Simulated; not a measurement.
Reaction (formal exchange of groups at a C–B bond): `OBC=S` + `CNC` → `CNCC=S` + `BO`

Program: an electronic-structure code. Geometries: PBE0-D4/def2-TZVP. ΔE: electronic, gas phase. CBS: MP2 limit from def2 TZ/QZ plus the TZ coupled-cluster correction, frozen cores. This one scheme is used for every species. Functionals use def2-TZVPP. Each species was taken in one conformer, which may not be the lowest.

```csv
level,ΔE (kJ/mol),difference from CCSD(T)/CBS
PBE0-D4,27.4,-1.4
ωB97X-V,25.4,-3.4
B2PLYP,30.5,1.7
HF/def2-TZVPP,29.8,1.0
HF/def2-QZVPP,29.6,0.8
MP2/def2-QZVPP,25.6,-3.2
SCS-MP2/def2-QZVPP,27.7,-1.1
HF/CBS(def2),29.6,0.8
MP2/CBS(def2),25.6,-3.2
CCSD/CBS(def2),29.7,0.9
CCSD(T)/CBS,28.8,0
```

Largest T1 diagnostic among the species: 0.016.

The D4 term adds −4.7 kJ/mol with B3LYP and −2.9 kJ/mol with PBE0; it sums over pairs of atoms, weighted by their polarisabilities, and B3LYP, whose exchange is more repulsive, gets the larger term.

B3LYP here is the variant with VWN-RPA as its local correlation; programs differ in this.

CCSD(T)/CBS has its own doubt, a few kJ/mol and more with outer-core shells, so smaller differences from it don't rank the levels.

Wall times of runs on species here (5 to 12 atoms): PBE0-D4/def2-TZVPP single point (4 runs), 0.65 to 2.7 s each on 2 to 4 threads; PBE0-D4/def2-TZVP vibrational analysis (3 runs), 13 to 80 s each on 2 threads. They ran on Arm Neoverse V1 or Intel Xeon Platinum 8488C (where recorded). Some hosts were shared, and the program was a development build.
